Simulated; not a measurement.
The numbers below are computed, except where a source is named.
Species: neutral plutonium. Configuration: [Rn] 5f6 7s2 (the NIST ground configuration).

Level of theory: Dirac Kohn-Sham, BLYP, spin-unpolarised, spherical densities, finite nucleus; open shells fill j = l - 1/2 first; Fermi nuclear charge, rms radius 5.8948 fm (a radial shooting solver on a logarithmic mesh with Libxc functionals).

Energy parts (eV):
total: -807391.99
kinetic: 998910.20
electron-nucleus: -2093223.03
Hartree: 300512.92
exchange-correlation: -13592.09

Orbitals (lengths in bohr, moments of r in powers of bohr):
1s1/2: occ. 2; eigenvalue (eV) -121877.7; <r> 0.01323; <1/r> 127.3; small-component weight 1.34e-01
2s1/2: occ. 2; eigenvalue (eV) -22948.87; <r> 0.05470; <1/r> 32.35; small-component weight 3.17e-02
2p1/2: occ. 2; eigenvalue (eV) -22173.14; <r> 0.04413; <1/r> 32.35; small-component weight 3.19e-02
2p3/2: occ. 4; eigenvalue (eV) -17911.30; <r> 0.05463; <1/r> 23.37; small-component weight 2.67e-02
3s1/2: occ. 2; eigenvalue (eV) -5830.977; <r> 0.1425; <1/r> 11.75; small-component weight 1.09e-02
3p1/2: occ. 2; eigenvalue (eV) -5471.532; <r> 0.1336; <1/r> 11.66; small-component weight 1.09e-02
3p3/2: occ. 4; eigenvalue (eV) -4484.073; <r> 0.1525; <1/r> 9.287; small-component weight 9.36e-03
3d3/2: occ. 4; eigenvalue (eV) -3908.613; <r> 0.1313; <1/r> 9.192; small-component weight 9.26e-03
3d5/2: occ. 6; eigenvalue (eV) -3710.599; <r> 0.1369; <1/r> 8.722; small-component weight 8.88e-03
4s1/2: occ. 2; eigenvalue (eV) -1501.819; <r> 0.3092; <1/r> 5.039; small-component weight 3.99e-03
4p1/2: occ. 2; eigenvalue (eV) -1337.550; <r> 0.3070; <1/r> 4.933; small-component weight 3.90e-03
4p3/2: occ. 4; eigenvalue (eV) -1077.299; <r> 0.3440; <1/r> 4.116; small-component weight 3.31e-03
4d3/2: occ. 4; eigenvalue (eV) -814.2140; <r> 0.3398; <1/r> 3.938; small-component weight 3.10e-03
4d5/2: occ. 6; eigenvalue (eV) -766.6634; <r> 0.3508; <1/r> 3.773; small-component weight 2.96e-03
4f5/2: occ. 6; eigenvalue (eV) -420.4927; <r> 0.3380; <1/r> 3.515; small-component weight 2.62e-03
4f7/2: occ. 8; eigenvalue (eV) -407.8708; <r> 0.3433; <1/r> 3.453; small-component weight 2.56e-03
5s1/2: occ. 2; eigenvalue (eV) -334.1547; <r> 0.6402; <1/r> 2.252; small-component weight 1.31e-03
5p1/2: occ. 2; eigenvalue (eV) -269.1090; <r> 0.6641; <1/r> 2.141; small-component weight 1.22e-03
5p3/2: occ. 4; eigenvalue (eV) -205.8787; <r> 0.7438; <1/r> 1.835; small-component weight 1.01e-03
5d3/2: occ. 4; eigenvalue (eV) -110.2236; <r> 0.8287; <1/r> 1.612; small-component weight 8.08e-04
5d5/2: occ. 6; eigenvalue (eV) -100.8335; <r> 0.8570; <1/r> 1.548; small-component weight 7.62e-04
5f5/2: occ. 6; eigenvalue (eV) -1.8667; <r> 1.438; <1/r> 0.9669; small-component weight 3.28e-04
5f7/2: occ. 0; eigenvalue (eV) -0.8794; <r> 1.528; <1/r> 0.9267; small-component weight 3.05e-04
6s1/2: occ. 2; eigenvalue (eV) -48.1286; <r> 1.423; <1/r> 0.9387; small-component weight 3.13e-04
6p1/2: occ. 2; eigenvalue (eV) -29.4401; <r> 1.598; <1/r> 0.8264; small-component weight 2.46e-04
6p3/2: occ. 4; eigenvalue (eV) -19.6400; <r> 1.864; <1/r> 0.6923; small-component weight 1.80e-04
7s1/2: occ. 2; eigenvalue (eV) -3.7259; <r> 4.143; <1/r> 0.3027; small-component weight 3.32e-05

The highest occupied level is 5f5/2 at -1.867 eV. Summed over all electrons, <r^2> = 98.59 bohr^2, which gives a Langevin (diamagnetic) susceptibility term of -78.1 x 10^-6 cm^3/mol. For comparison, the ionisation energy in NIST's Atomic Spectra Database is 6.026 eV (measured). In exact Kohn-Sham theory the highest level is minus the ionisation energy, but local and semilocal functionals leave it too shallow, through self-interaction and a potential that decays too fast; potentials with the right tail come closer. The density falls to 0.001 e/bohr^3 at r = 5.23 bohr. The electron density at the nucleus is 7.247e+06 e/bohr^3.

Beside tabulated values, note that spin-unpolarised runs miss the spin-polarisation part of the exchange energy of open shells.

The run behind this needed 0.22 s on one thread (processor not recorded).
